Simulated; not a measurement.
Coupled-cluster diagnostics for AlH2(NMe2) (C2H8AlN).

Geometry of the singlet (PBE0-D4/def2-SVP):

```xyz
12

Al    1.791    0.254   -0.446
H     2.665    1.151    0.529
H     2.314   -0.433   -1.779
N     0.075    0.010   -0.018
C    -0.841   -0.775   -0.809
C    -0.544    0.576    1.156
H    -1.260   -1.624   -0.233
H    -0.339   -1.191   -1.696
H    -1.701   -0.173   -1.163
H     0.181    1.167    1.737
H    -1.388    1.245    0.895
H    -0.951   -0.207    1.826
```

Correlated methods freeze 8 core orbitals.

(1) Estimate the CCSD(T) correlation energy, the shares of MP2 and (T), T1 and the reference's ⟨S²⟩ for: charge 0, singlet, own geometry in def2-TZVPP; and the rough time on 4 threads of Arm Neoverse V1 on a shared host.

## Answers

(1) 
```csv
state,basis,correlation (eV),MP2 share (%),(T) share (%),T1,⟨S²⟩ (pure),wall time
"charge 0, singlet, own geometry",def2-TZVPP,-19.735,90.1,3.6,0.012,0.00 (0.00),5.4 min
```
Customary marks for T1 are 0.02 (closed shells), 0.045 (open shells) and about 0.05 (3d metals). T1 stays under 0.02 throughout.
